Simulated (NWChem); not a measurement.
```tsv
	SMILES	formula	geometry optimised at
A	CO[Si]Br	CH3BrOSi, singlet	PBE-D3(BJ)/def2-SVP
B	[SiH2](CO)Cl	CH5ClOSi	B3LYP/6-31G* (spherical d)
C	CO[SiH2]Br	CH5BrOSi	PBE0/def2-SVP
D	[Cl][Ca][F]	CaClF	PBE0/def2-SVP
```

Question: Rank by vertical ionisation energy (ΔSCF), lowest first, as NWChem gives it at LRC-wPBEh/6-31G*. Flexible species stand in one conformer each, which need not be the lowest.

Answer: A (9.65 eV), B (9.99 eV), C (10.64 eV), D (10.85 eV)
